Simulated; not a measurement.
Results of a calculation; reference values are marked as such.
Nb3+, configuration [Ar] 3d10 4s2 4p4 4d2 5d2 (not the ground configuration).

Level of theory: scalar-relativistic Kohn-Sham, LDA (Slater exchange, Perdew-Wang correlation), spin-polarised, spherical densities, finite nucleus; open shells are filled with parallel spins first (spin-orbit coupling, left out, can overturn this in heavy ions); Fermi nuclear charge, rms radius 4.324 fm (a radial shooting solver on a logarithmic mesh with Libxc functionals).

Energy parts (hartree):
total: -3809.70618
kinetic: 3921.57552
electron-nucleus: -9113.70163
Hartree: 1495.30936
exchange-correlation: -112.88943

Orbitals (lengths in bohr, moments of r in powers of bohr):
orbital  occ.  eigenvalue (hartree)     <r^2>   <1/r>
1s up       1             -692.2177  0.001761   42.35
1s down     1             -692.2038  0.001761   42.35
2s up       1             -98.54499   0.02951   9.515
2s down     1             -98.52165   0.02951   9.515
2p up       3             -88.27944   0.02321   9.269
2p down     3             -88.25572   0.02320   9.269
3s up       1             -18.03878    0.2258   3.250
3s down     1             -18.01174    0.2255   3.250
3p up       3             -14.68217    0.2318   3.091
3p down     3             -14.65242    0.2312   3.093
3d up       5              -9.17554    0.2256   2.858
3d down     5              -9.14081    0.2243   2.861
4s up       1              -3.97077     1.406   1.221
4s down     1              -3.81418     1.405   1.225
4p up       3              -3.04224     1.687   1.103
4p down     1              -2.88485     1.697   1.102
4d up       2              -1.68143     2.645  0.8677
4d down     0              -1.53507     2.736  0.8555
5s up       0              -1.25015     7.171  0.5233
5s down     0              -1.15384     7.329  0.5173
5p up       0              -0.99643     9.237  0.4584
5p down     0              -0.90509     9.567  0.4518
5d up       2              -0.64507     15.43  0.3562
5d down     0              -0.56701     17.13  0.3401

The highest occupied level is 5d up at -17.553 eV. The configuration is held as typed, so some empty levels lie below it. Summed over all electrons, <r^2> = 50.01 bohr^2, which gives a Langevin (diamagnetic) susceptibility term of -39.6 x 10^-6 cm^3/mol. Spin moment in Bohr magnetons: 6.

Timing: the run behind this took 0.14 s of wall time on one thread (processor not recorded).
